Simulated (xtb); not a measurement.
xtb input (GFN2-xTB):

```bash
xtb mol.xyz --gfn 2 --ohess tight --chrg -1 --uhf 0
```
mol.xyz:
```
11

C     -2.90707673    -0.40035894     0.36608735
C     -1.38881943    -0.25171448     0.73200816
O     -0.61092456    -0.04116281    -0.42274681
Ge     1.24832763     0.16497885    -0.25409757
H     -3.22335531     0.53730544    -0.06951116
H     -3.01851267    -1.21287508    -0.31561163
H     -3.50356370    -0.57207321     1.31437664
H     -1.02838264    -1.20592623     1.25428715
H     -1.26988334     0.58031686     1.49608487
H      1.45444340    -1.12668005     0.75436709
H      1.19130818     1.18455088     1.03117971
```

End of the output:

```
   ------------------------------------------------------------------------
    298.15    0.805723E-02    0.845307E-01    0.392548E-01    0.452758E-01
   ------------------------------------------------------------------------

         :::::::::::::::::::::::::::::::::::::::::::::::::::::
         ::                  THERMODYNAMIC                  ::
         :::::::::::::::::::::::::::::::::::::::::::::::::::::
         :: total free energy         -14.020865532304 Eh   ::
         ::.................................................::
         :: total energy              -14.066141371743 Eh   ::
         :: zero point energy           0.076473423308 Eh   ::
         :: G(RRHO) w/o ZPVE           -0.031197583869 Eh   ::
         :: G(RRHO) contrib.            0.045275839439 Eh   ::
         :::::::::::::::::::::::::::::::::::::::::::::::::::::

optimized geometry written to: xtbopt.xyz

           -------------------------------------------------
          | TOTAL ENERGY              -14.066141371743 Eh   |
          | TOTAL ENTHALPY            -13.981610715648 Eh   |
          | TOTAL FREE ENERGY         -14.020865532304 Eh   |
          | GRADIENT NORM               0.000070194686 Eh/α |
          | HOMO-LUMO GAP               4.978790467225 eV   |
           -------------------------------------------------

------------------------------------------------------------------------
------------------------------------------------------------------------
 total:
 SCF:
 ANC optimizer:
 analytical hessian:
```

It need not be the lowest isomer of its formula. Whether it binds its extra electron was not tested at this geometry.
